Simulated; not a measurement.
Results of a calculation; reference values are marked as such.
Question: Coulomb parameter of the 6d shell of the rutherfordium ion Rf+ in the model configuration [Rn] 5f14 6d2 7s1, as a second difference U = [E(n + 1) + E(n - 1) - 2 E(n)] / (1)^2 with all orbitals relaxed. "Bare": the charge of the atom changes with n. "Screened": the 7s shell takes up the change at fixed total charge, which measures U(6d,6d) + U(7s,7s) - 2 U(6d,7s). Level of theory: scalar-relativistic Kohn-Sham, BLYP, spin-unpolarised, spherical densities, finite nucleus; Fermi nuclear charge, rms radius 5.95 fm (estimated from 0.836 A^(1/3) + 0.57 fm) (a radial shooting solver on a logarithmic mesh with Libxc functionals). Estimate both.

Answer: U(bare) = 7.710 eV, U(screened by 7s) = 0.228 eV, against the Slater integral F0(6d,6d) = 9.770 eV with frozen orbitals.

Run times: 5 timed runs behind this needed 0.15 to 0.16 s of wall time each (median 0.15 s), on one thread (processor not recorded).
